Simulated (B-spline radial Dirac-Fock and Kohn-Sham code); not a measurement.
## How the binding energies of Th³⁺ add up

System: thorium as Th³⁺ in the configuration 1s2 2s2 2p6 3s2 3p6 3d10 4s2 4p6 4d10 4f14 5s2 5p6 5d10 5f1 6s2 6p6; nuclear rms radius 5.7848 fm (A = 232).

The run's input, task.json:

```json
{"items": [{
  "Z": 90,
  "q": 3,
  "cfg": [[1, 0, 2], [2, 0, 2], [2, 1, 6], [3, 0, 2], [3, 1, 6], [3, 2, 10], [4, 0, 2], [4, 1, 6], [4, 2, 10], [4, 3, 14], [5, 0, 2], [5, 1, 6], [5, 2, 10], [5, 3, 1], [6, 0, 2], [6, 1, 6]],
  "A": 232,
  "rrms": 5.7848,
  "do": ["binding"]
}]}
```

Command: `python xray_run.py task.json out`

Calculated with a B-spline atomic structure program, using relaxed Dirac-Fock hole states (ΔSCF) with Breit and QED corrections and a finite nucleus. The model has no electron correlation. Energies are counted from the vacuum level.

All terms are in eV, carry their sign (relaxation lowers the binding energy) and add up to the binding energy; ⟨r⟩ is the mean radius of the orbital in the initial state.

```
subshell  −ε (Koopmans)  relaxation    Breit      QED  binding energy  ⟨r⟩ (bohr)
       K       110453.1     -101.67  -444.45  -236.81        109670.2       0.014
      L1        20658.7      -60.48   -54.40   -38.59         20505.2       0.058
      L2        19879.0      -66.16   -90.04    -2.59         19720.3       0.048
      L3        16441.9      -60.49   -48.91    -4.88         16327.6       0.057
      M1         5271.8      -33.67   -10.57    -9.07          5218.5       0.152
      M2         4918.8      -35.21   -17.95    -0.86          4864.8       0.143
      M3         4123.1      -32.09    -9.03    -1.29          4080.7       0.161
      M4         3563.0      -35.72    -7.82     0.66          3520.1       0.139
      M5         3401.0      -34.68    -5.10     0.25          3361.5       0.144
      N1         1382.8      -14.87    -2.32    -2.37          1363.2       0.331
      N2         1223.8      -14.99    -4.08    -0.16          1204.6       0.330
      N3         1016.1      -13.35    -1.72    -0.28          1000.8       0.365
      N4          760.5      -13.57    -1.20     0.20           746.0       0.363
      N5          721.8      -13.08    -0.56     0.11           708.3       0.374
      N6          385.4      -13.75     0.11     0.18           371.9       0.367
      N7          375.6      -13.49     0.39     0.14           362.7       0.372
      O1          331.7       -5.31    -0.44    -0.55           325.4       0.703
      O2          268.7       -5.05    -0.79    -0.01           262.9       0.734
      O3          221.4       -4.35    -0.25    -0.04           216.8       0.809
      O4          125.8       -3.69    -0.08     0.06           122.1       0.917
      O5          118.7       -3.49     0.03     0.04           115.3       0.946
    O6,7          27.61       -1.17     0.10     0.03           26.56       1.577
      P1          74.53       -0.92    -0.07    -0.11           73.43       1.573
      P2          54.39       -0.81    -0.12     0.00           53.46       1.734
      P3          45.93       -0.59    -0.03     0.00           45.31       1.934
```

For the deepest level, K (1s), the Breit terms make up -0.405 % of the binding energy, QED -0.216 % and orbital relaxation -0.093 %.

Spin-orbit splittings: 2p 3392.7 eV, 3p 784.1 eV, 3d 158.6 eV, 4p 203.8 eV, 4d 37.68 eV, 4f 9.24 eV, 5p 46.11 eV, 5d 6.81 eV.

Going to the tabulated ground configuration of the next ion removes an electron from O6,7 (5f), computed at 26.56 eV. NIST lists 28.648 ± 0.025 eV as the ionisation energy of this species (measured), +2.09 eV from the computed value. Where a p, d or f shell is open in either ion the computed value averages over both j values and all terms, while the table refers to the lowest levels; that difference holds spin-orbit splitting (largest in heavy or highly charged ions), term energies where several electrons share open shells, and correlation, and it can reach 10 % or more.
